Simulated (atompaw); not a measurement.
In: PAW (atompaw) pseudisation with LDA (PW92), scalar-relativistic reference atom.

Input for atompaw 4.2.0.5:

```
In 49
LDA-PW scalarrelativistic loggrid 1500 logderivrange -3 5 201
5 5 4 0 0 0
5 1 1
0 0 0
c
c
c
c
v
c
c
c
v
c
v
2
3.00 2.75 2.00 2.50
y
0.05
n
y
1.95
n
y
-0.95
n
bloechl besselshape
3 0 troulliermartins
PWSCFOUT
UPFDX 0.0125d0 UPFXMIN -7.d0 UPFZMESH 49.d0
END
```

Command:

```bash
atompaw < In.input > In.log
```

Resulting log (summary file):

```
[... start of the log left out ...]

 Exchange-correlation type: LDA, Perdew-Wang correlation

 Radial integration grid is logarithmic
 r0 =   1.7725997E-04 h =   8.6857385E-03   n =      1500 rmax =   8.0000000E+01

 Scalar relativistic calculation

 SCatom converged in   1 iterations
   nz     =  49.00
   delta  =       3.731174586288E-17

 Valence Electron Orbital energies:
  n  l      occupancy      energy
   5  0      2.0000000E+00 -6.2341875E-01
   5  1      1.0000000E+00 -1.9830013E-01
   4  2      1.0000000E+01 -1.3757112E+00

 Total energy
   Total                    :   -11752.89425147975999
   Valence                  :     -400.11542411757449

 PAW parameters:
       lmax =            2
         rc =    3.0004450390628121
        irc =         1122
   rc_shape =    2.7508167794393614
    rc_vloc =    2.0121174738718630
    rc_core =    2.5001439105240144

iter nodes cp cpmin cpmax 999 1 -4.8714844E+00 -1.0000000E+02 -4.7171727E+00
iter nodes del 999 1 0.26686254397356896
bsolv iter cp 1000 -5.0061424006202815
iter nodes cp cpmin cpmax 1000 1 -5.0061424E+00 -1.0000000E+02 -4.7171727E+00
iter nodes del 1000 1 0.65792277244294972
terminating projector 1000
```

The run stopped because the iteration for the Blöchl projector did not settle.

The run took about 6.6 s on one core of a shared server CPU.
